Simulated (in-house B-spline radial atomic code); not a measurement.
## Ionising Hs with different functionals

Computed with an all-electron radial atomic-structure program (B-spline basis): scalar-relativistic (spin-free X2C) Hamiltonian, Fermi nucleus of rms radius 5.96664 fm, spin-polarised at highest spin, spherical fractional occupations for the functionals, the average over the highest-spin determinants for Hartree-Fock. The ionisation energy is the difference of two self-consistent energies, [Rn] 5f14 6d6 7s2 → [Rn] 5f14 6d5 7s2, without Breit or QED terms; ε is the level of the shell that loses the electron (its least bound occupied spin orbital). There is no spin-orbit coupling in this Hamiltonian.

Hybrids are left out here: with spherical fractional occupations of an open shell their exact exchange keeps a self-interaction that integer-occupation calculations don't have.

```
           method          rung  ΔSCF (eV)  -ε(6d) (eV)
     Hartree-Fock  Hartree-Fock       5.90         7.17
         LDA VWN5           LDA       8.39         4.25
         LDA PW92           LDA       8.39         4.26
LDA exchange-only           LDA       6.74         2.77
              PBE           GGA       7.91         3.84
           PBEsol           GGA       7.98         3.91
             BLYP           GGA       8.01         3.89
             RPBE           GGA       7.75         3.71
             PW91           GGA       8.01         3.93
             BP86           GGA       8.14         4.05
             AM05           GGA       7.93         3.85
             OLYP           GGA       7.54         3.51
             TPSS      meta-GGA       7.79         3.75
             SCAN      meta-GGA       8.26         4.25
           r2SCAN      meta-GGA       7.48         3.50
            M06-L      meta-GGA       7.32         3.34
          revTPSS      meta-GGA       7.74         3.71
```

(1) How do they compare with the NIST value?

Answers

(1) NIST lists 7.6 eV ± 0.5 (semi-empirical, ground level to ground level). Errors run from -1.70 to +0.79 eV; OLYP is closest (-0.06 eV), though others lie within the uncertainty of it, and part of that can be cancellation, since the calculations leave out spin-orbit coupling, Breit-QED terms, multiplet and fine-structure energies. Hartree-Fock also lacks correlation.

Timing: 17 timed runs behind this took 0.51 to 6.5 s of wall time each (median 0.59 s), on one thread (processor not recorded).
